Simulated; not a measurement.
Cartesian coordinates (Å):
```xyz
9

N      1.4610     0.6764    -0.9510
Si     0.5343     1.6849     0.0915
C     -0.9574     0.6023     0.3896
Si    -0.9302    -1.0810     0.6977
H      1.1598    -0.1894    -1.3765
H      2.3861     0.9442    -1.2494
H     -1.8809     1.1177     0.6464
H      0.2896    -1.8890     0.5177
H     -2.0622    -1.8660     1.2340
```
Charge 0, spin multiplicity 1.

Level of theory: frozen-core CCSD(T)/cc-pVTZ // B3LYP-D3(BJ)/def2-TZVP run with an electronic-structure code.

| Property | Value |
|---|---|
| HF energy | -673.09695 Ha |
| MP2 correlation energy | -0.60321 Ha |

Estimate the CCSD correlation energy, the (T) correction, the total energy and the T1 diagnostic.


```yaml
CCSD correlation energy: -0.64334 Ha
"(T) correction": -0.03077 Ha
CCSD(T) total energy: -673.77106 Ha
T1 diagnostic: 0.016
```
